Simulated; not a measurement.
**Two structures of GaH3Si2Zn**

Structure a is a triplet given by its coordinates and structure b is a singlet given by its coordinates. Both are isolated molecules in the gas phase, relaxed with BLYP-D3(BJ)/def2-SVP.

a (Å):

```yaml
atoms:
  - { symbol: Ga, position_ang: [0.4722, -1.7678, -0.6325] }
  - { symbol: Si, position_ang: [-2.1777, 0.1676, -0.7712] }
  - { symbol: Si, position_ang: [-1.8239, -2.1763, -1.3412] }
  - { symbol: Zn, position_ang: [-2.4894, -2.6984, 1.2280] }
  - { symbol: H, position_ang: [-1.0559, 0.8961, -0.0682] }
  - { symbol: H, position_ang: [-2.4547, 0.9438, -2.0304] }
  - { symbol: H, position_ang: [-3.3739, 0.3148, 0.1330] }
```

Close contacts (Å): Ga1–Si3 2.44, Si2–Si3 2.44, Si3–Zn4 2.70, Si2–H5 1.51, Si2–H6 1.50, Si2–H7 1.51.

b (Å):

```json
{"atom": "Ga", "x (Å)": "-0.2622", "y (Å)": "1.7118", "z (Å)": "0.3974"}
{"atom": "Si", "x (Å)": "-0.5570", "y (Å)": "-0.6257", "z (Å)": "1.0558"}
{"atom": "Si", "x (Å)": "0.7565", "y (Å)": "1.1357", "z (Å)": "-1.7510"}
{"atom": "Zn", "x (Å)": "0.3670", "y (Å)": "-1.1808", "z (Å)": "-1.1235"}
{"atom": "H", "x (Å)": "0.7486", "y (Å)": "-0.6789", "z (Å)": "1.8693"}
{"atom": "H", "x (Å)": "-0.6833", "y (Å)": "3.0863", "z (Å)": "1.0603"}
{"atom": "H", "x (Å)": "2.1987", "y (Å)": "1.2664", "z (Å)": "-1.2295"}
```

Close contacts (Å): Ga1–Si2 2.45, Ga1–Si3 2.45, Si2–Zn4 2.43, Si3–Zn4 2.43, Ga1–H6 1.58, Si2–H5 1.54, Si3–H7 1.54.

Question: Which of the two would you expect CCSD(T)/def2-SVP electronic energies to favour?

Answer: Structure a; the calculation gives E(b) − E(a) = +4.9 kcal/mol.

How the difference moves with the method:

| level | geometry | E(b) − E(a) (kcal/mol) | departure from the last row (kcal/mol) | job, with rough time for the two |
| --- | --- | --- | --- | --- |
| BLYP-D3(BJ)/def2-SVP | BLYP-D3(BJ)/def2-SVP | +10.5 | +5.5 | optimisation, 68 s |
| HF/def2-SVP | BLYP-D3(BJ)/def2-SVP | +30.3 | +25.3 | part of the CCSD(T) run |
| MP2/def2-SVP | BLYP-D3(BJ)/def2-SVP | −0.4 | −5.3 | part of the CCSD(T) run |
| CCSD(T)/def2-SVP | BLYP-D3(BJ)/def2-SVP | +4.9 |  | single point, 60 s |

MP2/def2-SVP finds them nearly level. The largest departure from CCSD(T)/def2-SVP is that of HF/def2-SVP, 25.3 kcal/mol. At CCSD(T)/def2-SVP a singlet with the links of a lies below this triplet. Levels run at GFN2-xTB geometries aren't shown.

With harmonic frequencies from BLYP-D3(BJ)/def2-SVP (ideal gas, rigid rotor, one conformer each, 298.15 K, 1 atm): on the last row, ΔE + ΔZPE = +2.9 kcal/mol. A mode under 50 cm⁻¹ makes harmonic enthalpies and free energies unreliable, so none is given.

Open shells are spin-unrestricted. The correlated steps freeze 24 core orbitals; the filled d shell of Ga is correlated; the last core shell of Zn is correlated, in a basis made for valence electrons. ΔG holds the spin degeneracy. Run with an electronic-structure code; the last row on 2 threads of Intel(R) Xeon(R) 6975P-C (Granite Rapids) on a shared host.
